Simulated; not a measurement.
Values are calculated unless marked as measured or tabulated.
Problem. Coulomb parameter of the 5f shell of neutral uranium in the model configuration [Rn] 5f3 6d1 7s2, as a second difference U = [E(n + 0.25) + E(n - 0.25) - 2 E(n)] / (0.25)^2 with all orbitals relaxed. "Bare": the charge of the atom changes with n. "Screened": the 6d shell takes up the change at fixed total charge, which measures U(5f,5f) + U(6d,6d) - 2 U(5f,6d). Level of theory: scalar-relativistic Kohn-Sham, PBE, spin-unpolarised, spherical densities, point nucleus (a radial shooting solver on a logarithmic mesh with Libxc functionals). Estimate both.

Solution. U(bare) = 9.187 eV, U(screened by 6d) = 2.071 eV, against the Slater integral F0(5f,5f) = 16.793 eV with frozen orbitals. The step up makes a negative ion, whose loosely bound charge lowers the bare value.

Timing: 5 timed runs behind this needed 0.2 s of wall time each, on one thread (processor not recorded).
